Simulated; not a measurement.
Isoelectronic series with 32 electrons, all held in the configuration [Ar] 3d10 4s2 4p2, which need not be the ground one along the series. All-electron calculation, scalar-relativistic Kohn-Sham, r2SCAN, spin-polarised, spherical densities, finite nucleus; open shells are filled with parallel spins first (spin-orbit coupling, left out, can overturn this in heavy ions); meta-GGA in the generalised Kohn-Sham scheme; Fermi nuclear charge, rms radius of each element as measured or else 0.836 A^(1/3) + 0.57 fm. Program: a radial shooting solver on a logarithmic mesh with Libxc functionals. Total energies (hartree) and orbital eigenvalues (eV) (* marks an orbital that is empty in some or all of the ions):

ion    E (hartree)   4p down*      4p up    4s down
Ge     -2099.19989    -2.3042    -4.6670   -10.8775
Rb5+   -2974.60018   -72.6153   -76.8639   -91.9955
Mo10+  -4018.54629  -193.1695  -199.0256  -224.0258
Ag15+  -5234.03050  -359.6553  -367.0420  -403.3351
Te20+  -6625.23276  -571.3177  -580.2104  -629.8229
La25+   -8197.3065  -828.1945  -838.5900  -904.2790
Sm30+   -9956.3667  -1130.663  -1142.570  -1227.993
Ho35+  -11909.7238  -1479.304  -1492.739  -1602.678
Hf40+  -14065.9437  -1874.851  -1889.841  -2030.472
Ir45+  -16435.2980  -2318.171  -2334.750  -2514.008
Pb50+  -19029.8363  -2810.259  -2828.471  -3056.477
Fr55+  -21863.8717  -3352.232  -3372.134  -3661.749
U60+   -24955.0847  -3945.335  -3967.001  -4334.624
Bk65+  -28326.1623  -4590.933  -4614.459  -5081.218
No70+  -32002.2189  -5290.550  -5316.061  -5908.701
Bh75+  -36017.3562  -6045.832  -6073.493  -6826.521

Time and hardware: 16 timed runs behind this took 0.19 to 0.23 s of wall time each (median 0.21 s), on one thread (processor not recorded).
